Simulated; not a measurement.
Mulliken charges of `C[N]=[Mo]([F])([Cl])([Cl])[Cl]` from r2SCAN/def2-TZVPP (PBE0-D4/def2-TZVP geometry).

| atom | x (Å) | y (Å) | z (Å) | charge (e) |
| --- | --- | --- | --- | --- |
| C1 | 0.483 | -1.703 | -0.042 | -0.005 |
| N2 | 0.046 | -0.364 | -0.006 | -0.429 |
| Mo3 | -0.409 | 1.242 | 0.034 | 1.268 |
| F4 | -2.267 | 1.210 | 0.119 | -0.345 |
| Cl5 | -0.694 | 1.742 | -2.188 | -0.263 |
| Cl6 | -0.487 | 1.688 | 2.284 | -0.263 |
| Cl7 | 1.628 | 2.283 | -0.047 | -0.242 |
| H8 | 1.574 | -1.729 | -0.116 | 0.091 |
| H9 | 0.166 | -2.214 | 0.872 | 0.094 |
| H10 | 0.044 | -2.206 | -0.908 | 0.094 |

**Question.** By hand: the dipole of these point charges (1 e Å = 4.8032 D).

**Answer.** Σ q r = (0.321, -0.705, -0.023) e Å, of length 0.775 e Å = 3.72 D.

**Question.** How does the dipole of the full density compare? (Estimate.)

**Answer.** The calculation gave: (0.297, -0.897, -0.024) e Å, 4.54 D; the point charges give 0.82 times that, at 6° from its direction.

Point charges leave out the atoms' own dipoles, such as those of lone pairs, and Mulliken's split depends on the basis, so the two needn't agree.

Wall-clock times of runs on this molecule (10 atoms): PBE0-D4/def2-TZVPP single point, 14 s; PBE0-D4/def2-TZVP relaxation, 72 s; PBE0-D4/def2-TZVP vibrational analysis, 2.1 min. They ran on one NVIDIA H100 GPU, with 2 threads of AMD EPYC 7R13. The hosts and some GPUs were shared, and the program was a development build.
